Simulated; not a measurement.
Results of a calculation; reference values are marked as such.
How relativity changes the ionisation of neutral lawrencium ([Rn] 5f14 7s2 7p1) to Lr+ ([Rn] 5f14 7s2). Spin-unpolarised spherical Kohn-Sham, PBE, point nucleus unless stated (finite: rms radius 5.9465 fm), a radial shooting solver on a logarithmic mesh with Libxc functionals. A level marked "c x" has the speed of light scaled by that factor and shares open shells by 2j + 1; other Dirac levels either fill j = l - 1/2 first or share by 2j + 1.

level                               E(Lr) (hartree)  E(Lr+) (hartree)  IE (eV)   HOMO  <r> HOMO (bohr)
non-rel.                                -33562.9243       -33562.7651    4.332     7p            5.085
scalar-rel.                             -37549.2144       -37549.0725    3.862     7p            5.221
scalar-rel., finite nucleus             -37491.9795       -37491.8372    3.873     7p            5.212
Dirac, 2j+1 shares                      -37785.4750       -37785.3277    4.007  7p3/2            5.545
Dirac, low j first                      -37785.5006       -37785.3277    4.704  7p1/2            4.492
Dirac, 2j+1 shares, finite nucleus      -37726.4660       -37726.3184    4.017  7p3/2            5.535
Dirac, c x 3                            -33906.0896       -33905.9316    4.302  7p3/2            5.111
Dirac, c x 10                           -33592.9967       -33592.8376    4.329  7p3/2            5.088
Dirac, c x 100                          -33563.2243       -33563.0651    4.332  7p3/2            5.085

NIST Atomic Spectra Database: 4.96 eV (measured). The relativistic part of the total energy of Lr is -4164 hartree (Dirac, 2j+1 shares, finite nucleus), 12 % of the non-relativistic value. Spin polarisation and multiplet splitting of open shells are left out at every level.

Beside tabulated values, note that relativity, absent from the non-relativistic runs, is large for the heavy elements, and spin-unpolarised runs miss the spin-polarisation part of the exchange energy of open shells, and scalar-relativistic runs lack spin-orbit coupling.

Timing: 18 timed runs behind this took 0.16 to 0.48 s of wall time each (median 0.27 s), on one thread (processor not recorded).
